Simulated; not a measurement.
C₄H₆Be⁻, that is Be(vinyl)2 with one electron more. Total charge -1; doublet. Geometry PBE0-D4/def2-SVP, that of the neutral singlet; atoms count from 1.

```xyz
11

Be   -0.213   -0.099    0.419
C     1.259    0.104    1.188
C     2.088    1.126    0.910
H     1.621   -0.592    1.961
H     1.845    1.890    0.159
H     3.055    1.265    1.411
C    -1.664   -0.293   -0.389
C    -1.766   -0.977   -1.543
H    -2.609    0.132   -0.014
H    -0.900   -1.450   -2.023
H    -2.717   -1.107   -2.079
```

The highest occupied level of the charge -1 doublet lies above zero (up to 2.02 eV). By energy differences it is unbound by 0.59 eV (vertical, to the charge 0 singlet, at PBE0-D4/def2-TZVPD) and held by the finite basis.

(1) Estimate the Mulliken populations from the PBE0/def2-TZVPD orbitals of the program.

(2) Where does the spin sit?

(3) And the Mayer bond orders between bonded heavy atoms (over 0.3)?

## Answers

(1) 
```json
{"atom": "Be1", "charge (e)": "-0.42", "spin (α − β)": "0.47"}
{"atom": "C2", "charge (e)": "-0.16", "spin (α − β)": "-0.05"}
{"atom": "C3", "charge (e)": "-0.86", "spin (α − β)": "0.40"}
{"atom": "H4", "charge (e)": "0.29", "spin (α − β)": "-0.01"}
{"atom": "H5", "charge (e)": "0.21", "spin (α − β)": "0.00"}
{"atom": "H6", "charge (e)": "0.24", "spin (α − β)": "-0.08"}
{"atom": "C7", "charge (e)": "-0.16", "spin (α − β)": "-0.05"}
{"atom": "C8", "charge (e)": "-0.86", "spin (α − β)": "0.40"}
{"atom": "H9", "charge (e)": "0.29", "spin (α − β)": "-0.01"}
{"atom": "H10", "charge (e)": "0.21", "spin (α − β)": "0.00"}
{"atom": "H11", "charge (e)": "0.24", "spin (α − β)": "-0.08"}
```
Mulliken values and Mayer orders depend strongly on the basis. With diffuse functions, as here, like atoms can get unlike values, and bond orders can come out too low or too high.

(2) Summed by element: Be 0.47, C 0.70, H -0.18, of 1 unpaired in all. Largest on single atoms: Be1 0.47, C8 0.40, C3 0.40.

(3) Be1–C2 1.18 (1.67 Å); Be1–C7 1.18 (1.67 Å); C2–C3 1.76 (1.35 Å); C7–C8 1.76 (1.35 Å). Values over 0.3 also appear between atoms too far apart for a bond (Be1–C3 0.35 at 2.65 Å; Be1–C8 0.35 at 2.65 Å; C2–C7 0.33 at 3.34 Å); they arise where an orbital or an unpaired electron spreads over both atoms.
